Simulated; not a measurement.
Basis sets compared for trans-Sn(SMe2)2F4 (C4H12F4S2Sn). Total charge 0; singlet. Geometry PBE-D4/def2-SVP. The program on 4 threads of Arm Neoverse V2 on a shared host; times are rough, and most runs start from earlier orbitals.

```xyz
23

Sn    0.000   -0.001    0.003
S    -0.866   -2.432    0.607
C    -2.085   -1.877    1.848
C     0.558   -2.862    1.665
H    -1.591   -1.142    2.512
H    -2.477   -2.754    2.398
H    -2.887   -1.368    1.281
H     0.749   -2.014    2.350
H     0.346   -3.806    2.203
H     1.421   -2.975    0.983
S     0.861    2.430   -0.608
C    -0.559    2.861   -1.671
C     2.085    1.880   -1.845
H    -0.746    2.014   -2.358
H    -0.347    3.806   -2.207
H    -1.425    2.971   -0.992
H     1.596    1.144   -2.512
H     2.478    2.758   -2.393
H     2.887    1.372   -1.276
F    -0.221   -0.236   -1.969
F     0.222    0.235    1.976
F     1.861   -0.694   -0.123
F    -1.861    0.691    0.129
```

In the def2 sets Sn takes a core potential, while STO-3G treats all electrons; there is no spin–orbit coupling.

STO-3G and 6-31G are all-electron sets without relativity, so their totals don't compare with the def2 sets.

Binding counts from free atoms (Sn triplet, S triplet, C triplet, H doublet, F doublet) in the same basis, without a counterpoise term.

```
           level  functions  energy (Eh)  HOMO (eV)  LUMO (eV)  binding per atom (eV)  wall time
       HF/STO-3G         97   -7298.4026      -6.00       9.97                   3.07      1.1 s
 PBE-D4/def2-SVP        234   -1568.2327      -6.75      -2.29                   3.83      3.9 s
PBE0-D4/def2-SVP        234   -1568.3299      -8.12      -1.48                   3.74        6 s
```

**Question.** Estimate the rows for HF/def2-TZVP (with forces), PBE-D4/def2-TZVP, PBE0-D4/def2-TZVP.

**Answer.** 
| level | functions | energy (Eh) | HOMO (eV) | LUMO (eV) | binding per atom (eV) | wall time |
| --- | --- | --- | --- | --- | --- | --- |
| HF/def2-TZVP (with forces) | 444 | -1565.0169 | -11.15 | 2.28 | 2.67 | 29 s |
| PBE-D4/def2-TZVP | 444 | -1569.2146 | -6.85 | -2.52 | 3.82 | 7.5 s |
| PBE0-D4/def2-TZVP | 444 | -1569.3000 | -8.13 | -1.64 | 3.73 | 20 s |
